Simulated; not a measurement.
Problem. Method: scalar-relativistic Kohn-Sham, LDA (Slater exchange, Perdew-Wang correlation), spin-unpolarised, spherical densities, finite nucleus; Fermi nuclear charge, rms radius of each element as measured or else 0.836 A^(1/3) + 0.57 fm; computed with a radial shooting solver on a logarithmic mesh with Libxc functionals. Response by self-consistent Sternheimer equations with the Hartree and adiabatic LDA kernel, the relativistic mass of each level held fixed and spin-orbit coupling left out. Estimate the static dipole polarisabilities of Ar7+ ([Ne] 3s1) and Mg+ ([Ne] 3s1) and the C6 coefficients of the three pairs.

Solution. alpha = 1.198 and 29.56 bohr^3; C6 = 0.8281 (Ar7+-Ar7+), 8.081 (Ar7+-Mg+), 120.5 (Mg+-Mg+) hartree bohr^6.

Time and hardware: of two timed runs behind this, the shorter needed 0.2 s of wall time and the longer 0.21 s, on one thread (processor not recorded).
